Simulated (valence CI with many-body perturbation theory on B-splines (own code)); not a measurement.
**Es²⁸⁺: magnetic and hyperfine properties of the levels**

Computed by configuration interaction combined with many-body perturbation theory (CI+MBPT): three valence electrons over a frozen Dirac-Fock core [Xe] 4f14, radial functions for each j: 7 s, 7 p, 8 d, 6 f, 4 g, 1 h, with the one-electron correlation potential Σ1 (screened to all orders), the two-electron term Σ2, the three-electron term Σ3, Breit, model QED; selected single and double excitations, second order for the rest, scaled by the run's own slope (own B-spline code, finite nucleus).

No measured spectrum was set against this ion. As an estimate, large intervals hold to a few tenths of a per cent, small ones and those within an open d or f shell to about a per cent. Excitations out of the core, of the other parity, are not computed and may begin above about 96.6 eV (a cautious bound); beyond it only levels of the ground parity were kept, without lifetimes.

A/g_I is the dipole constant over the nuclear g factor μ/I (μ in nuclear magnetons, uniformly magnetised nucleus), B/Q the quadrupole constant per barn. Both hold the static response of the core; the bare values leave it out. Large factors of s and p1/2 electrons are usually good to 5 to 10 %; those of open d and f shells near neutrality can be off by tens of per cent, and small factors of p3/2, d and f electrons come from cancelling terms and can be off by a factor of two or in sign, in half-filled shells by more. B is blank for J = 1/2, where it vanishes, and for nearly pure S terms. Energies count from the lowest level.

Levels are named by their leading jj configuration (3d3/2^4 stands for four electrons in 3d with j = 3/2), which in mixed levels can hold well under half, so a name can repeat and another be missing. Letters in brackets count levels of one name in rising energy.

| Level | E (cm⁻¹) | g | A/g_I (MHz) | A/g_I bare | B/Q (MHz/b) | B/Q bare |
| --- | --- | --- | --- | --- | --- | --- |
| (5d3/2^3) J=3/2 | 0 | 0.725 | 20700 | 19400 | -14800 | -13700 |
| (5d3/2^2 5d5/2) J=5/2 [a] | 126960 | 1.059 | 10200 | 10800 | -8110 | -7580 |
| (5d3/2^2 5d5/2) J=3/2 | 138500 | 1.182 | 7130 | 8580 | -2430 | -2210 |
| (5d3/2^2 5d5/2) J=7/2 | 148680 | 1.045 | 11300 | 11900 | 5530 | 4840 |
| (5d3/2^2 5d5/2) J=9/2 | 149480 | 1.040 | 11700 | 12300 | 15300 | 13600 |
| (5d3/2^2 5d5/2) J=1/2 | 149590 | 1.824 | -14300 | -9470 |  |  |
| (5d3/2^2 5d5/2) J=5/2 [b] | 195600 | 1.247 | 5190 | 7030 | 24000 | 21700 |
| (5d3/2 5d5/2^2) J=7/2 [a] | 272930 | 1.127 | 7640 | 8540 | -2380 | -2250 |
| (5d3/2 5d5/2^2) J=9/2 | 283320 | 1.139 | 8010 | 9110 | 3380 | 2790 |
| (5d3/2 5d5/2^2) J=3/2 [a] | 291480 | 1.119 | 9220 | 10300 | -13900 | -12600 |
| (5d3/2 5d5/2^2) J=1/2 | 297400 | 1.507 | -7120 | -4540 |  |  |
| (5d3/2 5d5/2^2) J=5/2 [a] | 299600 | 1.303 | 830 | 2530 | 17000 | 15400 |
| (5d3/2 5d5/2^2) J=11/2 | 303180 | 1.088 | 9570 | 10400 | 29700 | 27000 |
| (5d3/2 5d5/2^2) J=5/2 [b] | 318040 | 1.093 | 10200 | 11200 | -6200 | -5640 |
| (5d3/2 5d5/2^2) J=7/2 [b] | 319580 | 1.091 | 9880 | 10800 | 6370 | 5970 |
| (5d3/2 5d5/2^2) J=3/2 [b] | 358940 | 0.884 | 17600 | 17600 | 19200 | 17500 |
| (5d5/2^3) J=9/2 | 428680 | 1.168 | 6170 | 7280 | 1900 | 1770 |
| (5d5/2^3) J=3/2 | 454420 | 1.143 | 6710 | 7640 | 1160 | 1070 |
| (5d5/2^3) J=5/2 | 475880 | 1.172 | 6140 | 7300 | 1750 | 1630 |
| (5d3/2^2 6s) J=3/2 | 1527200 | 0.513 | -140000 | -132000 | 835 | 777 |
| (5d3/2^2 6s) J=5/2 | 1534100 | 1.029 | 179000 | 170000 | 597 | 567 |

Run time: the calculation behind this took 57 s of wall time on one thread of Intel Xeon at 2.3 GHz. The host was shared with other jobs.
